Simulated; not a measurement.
Reactions of CH$_{9}$GePSi, SMILES `[CH3][GeH2][SiH2]P`.

Program: an electronic-structure code. Geometries: PBE0-D4/def2-TZVP. ΔE: electronic, gas phase. CCSD(T)/CBS adds triple-zeta CCSD(T) − MP2 to the extrapolated MP2 energy (def2 sets, frozen cores). This one scheme is used for every species, atoms too. Open shells (•) are unrestricted, without spin–orbit coupling. Spin–orbit coupling would lower the free atoms: a little for C, Si; clearly for Ge. For Ge outer-core shells are correlated without core-valence functions, so the limit isn't a true one: a few kJ/mol of doubt a bond, and 10 to 20 or more in all where bonds break to atoms. Scalar relativity is left out up to krypton. One conformer a species, not always the lowest.

Question: Order these by ΔE at CCSD(T)/CBS, lowest first. (An estimate is asked.)
A. `[CH3][GeH2][SiH2]P` → C• + Ge• + 9 H• + P• + Si•
B. `[CH3][GeH2][SiH2]P` + `C[NH][ZnH]` → `C[SiH2][GeH2][CH3]` + `P[NH][ZnH]`
C. `[CH3][GeH2][SiH2]P` + `CC` → `C[CH2][GeH2][CH3]` + `[SiH3]P`
D. `[CH3][GeH2][SiH2]P` → `[CH3][GeH]([SiH3])[PH2]`
E. `[CH3][GeH2][SiH2]P` + `CC[SiH2]C` → `CC[SiH2]P` + `C[SiH2][GeH2][CH3]`
F. `[CH3][GeH2][SiH2]P` + CH₃SH → `C[S][GeH2][CH3]` + `[SiH3]P`
G. `[CH3][GeH2][SiH2]P` + `CCO` → `CCO[SiH2]P` + `[CH3][GeH3]`

Answer: G (-16.9 kcal/mol), B (-12.0 kcal/mol), F (-7.0 kcal/mol), D (-1.7 kcal/mol), E (+0.9 kcal/mol), C (+8.9 kcal/mol), A (+948.5 kcal/mol).

Largest T1 diagnostic: 0.016, for `P[NH][ZnH]`.

Wall times of runs on species here (6 to 14 atoms): PBE0-D4/def2-TZVP relaxation (15 runs), 2.7 s to 2 min each on 2 to 4 threads, plus one NVIDIA H100 GPU for one of the runs; PBE0-D4/def2-TZVP vibrational analysis (11 runs), 7.5 s to 2.8 min each on 2 to 4 threads. They ran on various AMD EPYC, Arm Neoverse and Intel Xeon processors (where recorded). Some hosts and some GPUs were shared, and the program was a development build.
